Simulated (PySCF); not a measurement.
# Continuum solvent and chemical shifts

Cartesian coordinates in Å; atom numbers follow the order of the lines, from 1:
```xyz
20

N    -2.411    1.245    0.155
Si   -2.819   -0.442    0.034
Si   -0.995   -1.395   -1.094
C     0.534   -0.535   -0.406
C     0.885    0.749   -0.857
C     1.968    1.430   -0.302
C     2.718    0.841    0.716
C     2.380   -0.431    1.176
C     1.297   -1.111    0.621
H    -3.105    1.900    0.500
H    -1.492    1.479    0.520
H    -3.035   -1.172    1.334
H    -4.101   -0.552   -0.729
H    -0.889   -2.870   -0.867
H    -1.101   -1.132   -2.563
H     0.304    1.225   -1.652
H     2.230    2.425   -0.669
H     3.568    1.374    1.149
H     2.966   -0.898    1.971
H     1.046   -2.109    0.993
```

GIAO PBE0/pcSseg-1 in PySCF 2.14.0 with density-fitted response routines on one PBE0-D3(BJ)/def2-SVP conformer, non-relativistic, equivalent nuclei averaged. Solvents enter as an IEF-PCM continuum (acetone with ε = 20.5, dimethylsulfoxide with ε = 46.8) around the gas-phase geometry. Shifts are referred to TMS computed in the same medium.

Gas phase, δ in ppm: Si2 -54.3, Si3 -65.3, C5/C9 141.8, C4 135.0, C7 134.8, C6/C8 133.8, H16/H20 7.80, H17/H19 7.47, H18 7.47, H12/H13 4.84, H14/H15 4.55, H10/H11 -0.48. Dipole moment 1.80 D.

(1) How does each δ change in the continuum?

(2) Which nuclei move most (in ppm), and what does the model miss?

Answers

(1) 
```json
{"atoms": "Si2", "environment": "silicon bonded to N, Si, 2 H", "Δδ, acetone": "+0.3", "Δδ, dimethylsulfoxide": "+0.4"}
{"atoms": "Si3", "environment": "silicon bonded to C, Si, 2 H", "Δδ, acetone": "-0.7", "Δδ, dimethylsulfoxide": "-0.7"}
{"atoms": "C5/C9", "environment": "aromatic CH", "Δδ, acetone": "+1.3", "Δδ, dimethylsulfoxide": "+1.4"}
{"atoms": "C4", "environment": "substituted aromatic carbon", "Δδ, acetone": "+0.7", "Δδ, dimethylsulfoxide": "+0.8"}
{"atoms": "C7", "environment": "aromatic CH", "Δδ, acetone": "+1.8", "Δδ, dimethylsulfoxide": "+1.9"}
{"atoms": "C6/C8", "environment": "aromatic CH", "Δδ, acetone": "+1.6", "Δδ, dimethylsulfoxide": "+1.6"}
{"atoms": "H16/H20", "environment": "hydrogen on an aromatic CH", "Δδ, acetone": "+0.13", "Δδ, dimethylsulfoxide": "+0.14"}
{"atoms": "H17/H19", "environment": "hydrogen on an aromatic CH", "Δδ, acetone": "+0.22", "Δδ, dimethylsulfoxide": "+0.23"}
{"atoms": "H18", "environment": "hydrogen on an aromatic CH", "Δδ, acetone": "+0.23", "Δδ, dimethylsulfoxide": "+0.24"}
{"atoms": "H12/H13", "environment": "hydrogen on a silicon bonded to N, Si", "Δδ, acetone": "-0.09", "Δδ, dimethylsulfoxide": "-0.10"}
{"atoms": "H14/H15", "environment": "hydrogen on a silicon bonded to C, Si", "Δδ, acetone": "-0.06", "Δδ, dimethylsulfoxide": "-0.06"}
{"atoms": "H10/H11", "environment": "hydrogen on a nitrogen bonded to Si", "Δδ, acetone": "+0.40", "Δδ, dimethylsulfoxide": "+0.42"}
```

Changes are relative to the gas phase. The dipole moment becomes 2.25 D in acetone, 2.27 D in dimethylsulfoxide.

(2) C7 (aromatic CH, +1.9 ppm) in dimethylsulfoxide. A continuum only polarises the solute; specific hydrogen bonds, the anisotropy of aromatic solvents and changes of geometry or conformer are outside it.

Timing: 3 timed runs behind this (PBE0/pcSseg-1 NMR shielding; inputs of 20 atoms) took 45 to 49 s of wall time each, on one thread of Arm Neoverse V1. The hosts were shared, so the times are rough.
